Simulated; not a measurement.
Start from `CO[SiH](N)S` and change one atom or group to get `C=C[SiH](N)OC`.

PBE0-D4/def2-TZVP geometries, multiplicity 1. Each molecule was computed in one conformer, which needn't be the lowest.

| property | `CO[SiH](N)S` |
| --- | --- |
| size of the dipole moment (B3LYP/def2-TZVPP) / D | 1.24 |
| HOMO–LUMO gap (PBE0/def2-TZVPP) / eV | 7.96 |
| HOMO–LUMO gap (ωB97M-V/def2-TZVPP) / eV | 11.86 |
| LUMO energy (PBE/def2-TZVPP) / eV | -0.34 |
| HOMO–LUMO gap (B3LYP/def2-TZVPP) / eV | 7.41 |
| HOMO energy (PBE/def2-TZVPP) / eV | -6.11 |

Problem. Give the same properties after the change, and the shifts. (Best estimate.)

Solution. The calculation gave: 
```tsv
property	`C=C[SiH](N)OC`	shift
size of the dipole moment (B3LYP/def2-TZVPP) / D	1.60	0.36
HOMO–LUMO gap (PBE0/def2-TZVPP) / eV	7.18	-0.78
HOMO–LUMO gap (ωB97M-V/def2-TZVPP) / eV	11.66	-0.20
LUMO energy (PBE/def2-TZVPP) / eV	-1.36	-1.02
HOMO–LUMO gap (B3LYP/def2-TZVPP) / eV	6.71	-0.70
HOMO energy (PBE/def2-TZVPP) / eV	-6.06	0.05
```

With PBE0 the HOMO falls by 0.17 eV and the LUMO falls by 0.94 eV, so the gap narrows by about 0.77 eV. PBE moves the HOMO by 0.05 eV and ωB97M-V by -0.37 eV. Dipoles are sizes alone; their direction can turn.

Positive LUMOs are unbound, so they and the gaps depend on the basis.

B3LYP here is the variant with VWN-RPA as its local correlation; programs differ in this.

Wall-clock times of runs on species here (12 atoms): B97M-V/def2-TZVPP single point, 2.9 s; PBE0-D4/def2-TZVP vibrational analysis, 72 s. They ran on 4 threads of AMD EPYC 9R45. The hosts were shared with other jobs. The program was a development build.
